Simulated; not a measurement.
Results of a calculation; reference values are marked as such.
Fr14+, 73 electrons, occupied as [Xe] 4f14 5d5. Level of theory: Dirac Kohn-Sham, LB94 model potential, spin-unpolarised, spherical densities, finite nucleus; open shells fill j = l - 1/2 first; Fermi nuclear charge, rms radius 5.6951 fm (a radial shooting solver on a logarithmic mesh with Libxc functionals).

Normalised radial functions P(r) = r R(r) (large component), r in bohr:

```
   r/bohr * 4f7/2 (the largest magnitude, 1.64, reaches the edge; | marks zero)
0.0005785 *
0.0007593 *
0.0009966 *
 0.001308 *
 0.001717 *
 0.002254 *
 0.002935 *
 0.003852 *
 0.005056 *
 0.006637 *
 0.008711 *
  0.01143 *
  0.01501 *
   0.0197 *
  0.02586 *
  0.03394 |*
   0.0442 |*
  0.05801 |  *
  0.07614 |      *
  0.09995 |            *
   0.1312 |                      *
   0.1722 |                                   *
    0.226 |                                               *
   0.2967 |                                                      *
   0.3894 |                                                   *
   0.5111 |                                       *
   0.6709 |                       *
   0.8736 |          *
    1.147 |  *
    1.505 |*
    1.976 *
    2.593 *
```

4f7/2: eigenvalue -507.09 eV, 0 radial nodes, <r> = 0.395 bohr, 90 % of the charge inside 0.616 bohr.

The calculation behind this needed 0.24 s of wall time on one thread (processor not recorded).
